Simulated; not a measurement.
The molybdenum ion Mo+, configuration [Kr] 4d5 (the NIST ground configuration).

Calculated with a radial shooting solver on a logarithmic mesh with Libxc functionals: scalar-relativistic Kohn-Sham, MS2 meta-GGA, spin-polarised, spherical densities, finite nucleus; open shells are filled with parallel spins first (spin-orbit coupling, left out, can overturn this in heavy ions); meta-GGA in the generalised Kohn-Sham scheme; Fermi nuclear charge, rms radius 4.4091 fm.

Energy parts (eV):
part                       energy
total                 -110164.227
kinetic                113590.054
electron-nucleus      -265241.055
Hartree                 44845.954
exchange-correlation    -3359.180

Orbitals (lengths in bohr, moments of r in powers of bohr; r(max) is where P^2 peaks):
orbital  occ.  eigenvalue (eV)   r(max)     <r^2>      <r>
1s up       1        -19854.21  0.02287  0.001667  0.03515
1s down     1        -19854.21  0.02287  0.001667  0.03515
2s up       1        -2815.894   0.1294   0.02777   0.1535
2s down     1        -2815.540   0.1293   0.02777   0.1535
2p up       3        -2513.458   0.1037   0.02192   0.1340
2p down     3        -2513.154   0.1037   0.02192   0.1339
3s up       1        -488.6533   0.3828    0.2092   0.4274
3s down     1        -488.5229   0.3829    0.2091   0.4274
3p up       3        -388.6747   0.3770    0.2150   0.4299
3p down     3        -388.4302   0.3772    0.2149   0.4299
3d up       5        -227.8491   0.3234    0.2077   0.4155
3d down     5        -227.3176   0.3236    0.2073   0.4153
4s up       1         -73.1917   0.9954     1.412    1.117
4s down     1         -70.4546   0.9895     1.390    1.108
4p up       3         -46.9869    1.081     1.775    1.245
4p down     3         -43.6726    1.068     1.739    1.232
4d up       5         -11.3874    1.379     4.210    1.860
4d down     0          -7.2374    1.348     4.786    1.954

The highest occupied level is 4d up at -11.387 eV. Summed over all electrons, <r^2> = 38.37 bohr^2, which gives a Langevin (diamagnetic) susceptibility term of -30.4 x 10^-6 cm^3/mol.

Run on one thread of a shared host, so times are rough (Arm Neoverse V2): 0.14 s of CPU time, 0.14 s wall, 11 iterations on 2259 mesh points.
